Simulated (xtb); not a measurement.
Input for xtb:
```
$ xtb mol.xyz --gfn 2 --uhf 1 --vomega --json

# file mol.xyz
11

C     -1.25117299    -1.14189568    -0.08340094
Si    -0.05201846     0.40660041    -0.28931395
C      1.52901773    -0.73370817    -0.00961272
O     -0.23588869     1.46340425     0.79243281
H     -1.03290529    -1.90381264    -0.81733669
H     -1.16645880    -1.53241009     0.91999748
H     -2.23728515    -0.72883310    -0.24052025
H     -0.06203034     0.73298104    -1.71758477
H      1.50806457    -1.13973666     0.99098121
H      2.36169124    -0.05361154    -0.11846018
H      1.57722329    -1.52059366    -0.74806204
```

Task: What does this run give for the vertical electron affinity (with the method's empirical shift), vertical ionisation energy (with the method's empirical shift)?

Result: 
```json
{
  "vertical electron affinity (with the method's empirical shift)": "2.56 eV",
  "vertical ionisation energy (with the method's empirical shift)": "9.04 eV"
}
```
